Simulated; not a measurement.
`B[SiH](C)S` → `BC` + `[SiH]S` at 500 K and 1 bar (silylene formation by 1,1-elimination).

Computed with an electronic-structure code on PBE0-D4/def2-TZVP structures; ΔE is electronic, products minus reactants. CCSD(T)/CBS is the MP2 limit (def2-TZVPP, def2-QZVPP) plus CCSD(T) − MP2 in def2-TZVPP, frozen cores. This one scheme is used for every species. Each species was taken in one conformer, which may not be the lowest.

| species | CCSD(T)/CBS energy (Eh) | H − E (kJ/mol) | S (J/(mol·K)) |
| --- | --- | --- | --- |
| `B[SiH](C)S` | -753.91453 | 247.4 | 424.7 |
| `BC` | -65.83255 | 172.2 | 281.8 |
| `[SiH]S` | -688.02937 | 66.8 | 284.1 |

H − E and S are ideal-gas, rigid-rotor, harmonic terms from PBE0-D4/def2-TZVP, for one conformer and one mirror image of each species. 1 Eh = 2625.50 kJ/mol, R = 8.31446 J/(mol·K).

**Question.** By hand: ΔE, ΔH, ΔS and ΔG.

**Answer.** ΔE = (-65.83255) + (-688.02937) − (-753.91453) = 0.05261 Eh = 138.1 kJ/mol. Δ(H − E) = 172.2 + 66.8 − 247.4 = -8.4, so ΔH = 129.7 kJ/mol. ΔS = 281.8 + 284.1 − 424.7 = 141.2 J/(mol·K). ΔG = 129.7 − 500 × (141.2)/1000 = 59.1 kJ/mol.

**Question.** By hand: the equilibrium constant, and the temperature at which ΔG would vanish if ΔH and ΔS stayed fixed.

**Answer.** log₁₀ K = −ΔG/(RT ln 10) = -6.2. ΔG = 0 at ΔH/ΔS = 919 K.

The number of gas molecules changes by +1, which sets the sign of ΔS. A doubt of 5 kJ/mol in ΔE shifts log₁₀ K by 0.5 here. Other conformers and mirror images would add mixing entropy, several J/(mol·K) or more a flexible species. These are equilibria of isolated gas molecules and say nothing of rates. Largest T1 diagnostic: 0.016 (customary marks: 0.02 for closed shells, 0.045 for open ones).

Wall times of runs on species here (4 to 11 atoms): PBE0-D4/def2-TZVPP single point (3 runs), 1.3 to 8.5 s each on 2 threads; PBE0-D4/def2-TZVP relaxation (3 runs), 8.5 s to 1.8 min each on 2 threads; CCSD(T)/def2-QZVPP single point (2 runs), 6.5 to 27 s each on 2 threads, plus one NVIDIA H100 GPU for one of the runs; MP2/def2-QZVPP single point, 56 s on 2 threads. The processor was Arm Neoverse N1 (where recorded). Some hosts and some GPUs were shared with other jobs. The program was a development build.
